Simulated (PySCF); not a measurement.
Someone meant to run HF/3-21G (PySCF) on C₆H₅O, charge -1, singlet, at a GFN2-xTB geometry (a state made from the parent by changing its charge).

PySCF was given this input:
```python
from pyscf import gto, scf

mol = gto.Mole()
mol.atom = '''
O     2.18772998    0.77056568    0.14399269
C     1.00035485    0.35234655    0.06584167
C    -0.04515596    1.09306027   -0.57422134
C    -1.33445772    0.62980775   -0.65437662
C    -1.69626729   -0.59746192   -0.11164545
C    -0.71393632   -1.35129632    0.51955478
C     0.58051804   -0.90449420    0.60945797
H    -2.09237270    1.23364712   -1.15282369
H    -2.71799632   -0.95733692   -0.17889393
H    -0.98055295   -2.31599781    0.95056891
H     1.33004280   -1.51193511    1.10768575
'''
mol.basis = '3-21g'
mol.charge = -1
mol.verbose = 3
mol.build()

mf = scf.RHF(mol)
mf.kernel()
mf.analyze()
```

The log (banner, timings and long lists left out):

```
Traceback (most recent call last):
  File "input.py", line 20, in <module>
  File "site-packages/pyscf/gto/mole.py", line 2604, in build
  File "site-packages/pyscf/gto/mole.py", line 2392, in nelec
RuntimeError: Electron number 49 and spin 0 are not consistent
Note mol.spin = 2S = Nalpha - Nbeta, not 2S+1
```

Problem. What went wrong, and how is it mended?

Solution. The line of atom 8 (H) was lost. The run stops with an error: `RuntimeError: Electron number 49 and spin 0 are not consistent`. Mend: put the missing hydrogen line back.
```diff
+    H     0.21270579    2.05532444   -1.00614464
```
The mended run converges to -303.25910 Eh.
